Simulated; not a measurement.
The polonium ion Po16+, 68 electrons, occupied as [Xe] 4f14 (the NIST ground configuration). Method: scalar-relativistic Kohn-Sham, exchange-only LDA, spin-polarised, spherical densities, point nucleus; computed with a radial shooting solver on a logarithmic mesh with Libxc functionals.

Unscreened Slater integrals over Kohn-Sham orbitals (hartree). They are taken over the spin-up orbitals.

F0(5p,5p): 1.0606
F2(5p,5p): 0.57654
F0(5p,5s): 1.1076
G1(5p,5s): 0.74685
F0(5p,4f): 1.2938
F2(5p,4f): 0.42121
G2(5p,4f): 0.14258
G4(5p,4f): 0.12819
F0(5p,4d): 1.2994
F2(5p,4d): 0.41744
G1(5p,4d): 0.11744
G3(5p,4d): 0.11860
F0(5s,5s): 1.1649
F0(5s,4f): 1.3958
G3(5s,4f): 0.17602
F0(5s,4d): 1.4027
G2(5s,4d): 0.15912
F0(4f,4f): 2.1610
F2(4f,4f): 1.0995
F4(4f,4f): 0.70620
F6(4f,4f): 0.51302
F0(4f,4d): 2.1587
F2(4f,4d): 1.0726
F4(4f,4d): 0.69455
G1(4f,4d): 1.2026
G3(4f,4d): 0.78880
G5(4f,4d): 0.56746
F0(4d,4d): 2.1822
F2(4d,4d): 1.1120
F4(4d,4d): 0.74883

Run time: the calculation behind this took 0.28 s (wall time) on one thread (processor not recorded).
